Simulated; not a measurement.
Species: In XVII. Configuration: [Ar] 3d10 4s1 4p3 5s1 (not the ground configuration).

Calculated with a radial shooting solver on a logarithmic mesh with Libxc functionals: Dirac Kohn-Sham, LDA (Slater exchange, Perdew-Wang correlation), spin-unpolarised, spherical densities, point nucleus; open shells fill j = l - 1/2 first.

Energy parts (Ry):
total: -11545.48137
kinetic: 12140.86597
electron-nucleus: -27004.99055
Hartree: 3598.24675
exchange-correlation: -279.60354

Orbitals (lengths in bohr, moments of r in powers of bohr; r(max) is where P^2 peaks):
| orbital | occ. | eigenvalue (Ry) | r(max) | <r^4> | <r^2> |
|---|---|---|---|---|---|
| 1s1/2 | 2 | -2067.481 | 0.01923 | 3.729e-06 | 0.001197 |
| 2s1/2 | 2 | -335.8215 | 0.1088 | 0.0006493 | 0.01941 |
| 2p1/2 | 2 | -315.5187 | 0.08381 | 0.0004191 | 0.01444 |
| 2p3/2 | 4 | -300.0174 | 0.08825 | 0.0004890 | 0.01575 |
| 3s1/2 | 2 | -87.37559 | 0.3146 | 0.02843 | 0.1368 |
| 3p1/2 | 2 | -79.18863 | 0.3005 | 0.02739 | 0.1312 |
| 3p3/2 | 4 | -76.32438 | 0.3105 | 0.03081 | 0.1394 |
| 3d3/2 | 4 | -61.88569 | 0.2535 | 0.02560 | 0.1186 |
| 3d5/2 | 6 | -61.28980 | 0.2564 | 0.02654 | 0.1210 |
| 4s1/2 | 1 | -34.65027 | 0.7246 | 0.5792 | 0.6423 |
| 4p1/2 | 2 | -31.64194 | 0.7372 | 0.6499 | 0.6751 |
| 4p3/2 | 1 | -30.92002 | 0.7553 | 0.7078 | 0.7053 |
| 4d3/2 | 0 | -25.91480 | 0.7744 | 0.8769 | 0.7706 |
| 4d5/2 | 0 | -25.77514 | 0.7796 | 0.8968 | 0.7797 |
| 4f5/2 | 0 | -20.30346 | 0.7377 | 1.066 | 0.8229 |
| 4f7/2 | 0 | -20.28222 | 0.7391 | 1.072 | 0.8256 |
| 5s1/2 | 1 | -18.40287 | 1.379 | 5.772 | 2.073 |
| 5p1/2 | 0 | -17.10696 | 1.428 | 6.674 | 2.221 |
| 5p3/2 | 0 | -16.82470 | 1.453 | 7.112 | 2.294 |
| 6s1/2 | 0 | -11.35869 | 2.265 | 34.89 | 5.146 |

The highest occupied level is 5s1/2 at -250.38 eV. The configuration is held as typed, so some empty levels lie below it. Summed over all electrons, <r^2> = 7.197 bohr^2, which gives a Langevin (diamagnetic) susceptibility term of -5.7 x 10^-6 cm^3/mol. The density falls to 0.001 e/bohr^3 at r = 2.33 bohr.

Time and hardware: the run behind this took 0.11 s on one thread (processor not recorded).
